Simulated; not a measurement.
Consider the formal hydrolysis of a Ta–N bond: `[CH3][Ta]([NH2])([F])=[S]` + H₂O → `[CH3][Ta]([OH])([F])=[S]` + NH₃.

Computed with an electronic-structure code on PBE0-D4/def2-TZVP structures; ΔE is electronic, products minus reactants. CCSD(T)/CBS adds triple-zeta CCSD(T) − MP2 to the extrapolated MP2 energy (def2 sets, frozen cores). This one scheme is used for every species. Functionals use def2-TZVPP. Elements past krypton have def2 core potentials. For Ta outer-core shells are correlated without core-valence functions, which leaves a few kJ/mol of doubt a bond. One conformer a species, not always the lowest.

`[CH3][Ta]([NH2])([F])=[S]`:

```xyz
10

C     1.354    0.411   -0.652
Ta   -0.748    0.146   -0.318
N    -0.903   -0.690    1.442
F    -1.530    1.847   -0.453
S    -1.398   -1.288   -1.796
H     1.895   -0.538   -0.628
H     1.781    1.075    0.109
H     1.516    0.865   -1.637
H    -1.190   -1.641    1.623
H    -0.776   -0.188    2.311
```

H₂O:

Z-matrix (Å, degrees):
```
O
H 1 0.960
H 1 0.960 2 105.1
```

`[CH3][Ta]([OH])([F])=[S]`:

Z-matrix (Å, degrees):
```
C
Ta 1 2.138
H 1 1.097 2 109.6
H 1 1.094 2 110.4 3 119.9
H 1 1.093 2 111.4 3 -120.3
O 2 1.879 1 105.9 3 60.7
F 2 1.872 1 107.5 3 -61.6
S 2 2.159 1 104.9 3 178.6
H 6 0.958 2 133.1 1 114.6
```

NH₃:

Cartesian coordinates in Å:
```
N 0.272 -0.027 -0.069
H -0.330 -0.085 -0.881
H -0.027 -0.750 0.574
H 0.085 0.862 0.377
```

| species | r2SCANh-D4 energy (Eh) |
| --- | --- |
| `[CH3][Ta]([NH2])([F])=[S]` | -651.08974 |
| H₂O | -76.41866 |
| `[CH3][Ta]([OH])([F])=[S]` | -670.98279 |
| NH₃ | -56.54572 |

(1) Work out ΔE.

Largest T1 diagnostic among the species: 0.020, so the coupled-cluster value is less sure than usual.

## Answers

(1) ΔE = (-670.98279) + (-56.54572) − (-651.08974) − (-76.41866) = -0.02011 Eh = -12.6 kcal/mol. CCSD(T)/CBS gives -10.8 kcal/mol.

In def2-TZVPP, CCSD(T) changes the Hartree–Fock value by +2.3 kcal/mol (the triples alone add +0.2 kcal/mol) and MP2 changes it by +2.8 kcal/mol. At CCSD(T), def2-SVP lies −1.8 kcal/mol from the extrapolated value and def2-TZVPP −0.6 kcal/mol. Leaving LDA and LC-ωPBE aside and taking each functional with its dispersion term where it has one, the values, not all of them listed here, spread over 2.0 kcal/mol, from B97M-V to PBE-QIDH.

Wall times of runs on species here (3 to 10 atoms): PBE0-D4/def2-TZVPP single point (4 runs), 0.2 to 6.5 s each on 2 to 4 threads; LC-wPBE/def2-TZVPP single point (3 runs), 0.75 to 5.5 s each on 2 to 4 threads; CCSD(T)/def2-TZVPP single point (4 runs), 0.3 s to 6.6 min each on 2 to 4 threads, plus one NVIDIA H100 GPU for one of the runs; B97M-V/def2-TZVPP single point (4 runs), 0.55 to 17 s each on 2 to 4 threads; PBE0-D4/def2-TZVP relaxation (4 runs), 0.8 to 43 s each on 2 to 4 threads; PBE0-D4/def2-TZVP vibrational analysis (4 runs), 0.8 s to 16 min each on 2 to 4 threads. They ran on AMD EPYC 7R13 or Arm Neoverse V1 (where recorded). Some hosts and some GPUs were shared with other jobs. The program was a development build.
